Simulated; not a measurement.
Problem. The mean radii <r> (bohr) of the occupied orbitals of an atom or ion are listed with their occupations. Method: non-relativistic Kohn-Sham, LDA (Slater exchange, Perdew-Wang correlation), spin-unpolarised, spherical densities, point nucleus; computed with a radial shooting solver on a logarithmic mesh with Libxc functionals.

orbital  occ.      <r>
1s          2  0.01740
2s          2  0.07297
2p          6  0.06156
3s          2   0.1826
3p          6   0.1734
3d         10   0.1506
4s          2   0.3945
4p          6   0.3952
4d         10   0.3946
4f         14   0.3898
5s          2   0.8396
5p          6   0.8851
5d         10    1.022
6s          2    1.979
6p          6    2.309
7s          1    5.999

Name the element and its charge.

Solution. Z = 87, francium, charge 0: Fr in [Rn] 7s1. The 1s radius gives Z: for a bare nucleus <r> = 1.5/Z, 0.01724 bohr for Z = 87, and screening makes it slightly larger (0.01740 here). The occupations add up to 87, and the charge is Z minus that.

The run behind this took 0.16 s of wall time on one thread (processor not recorded).
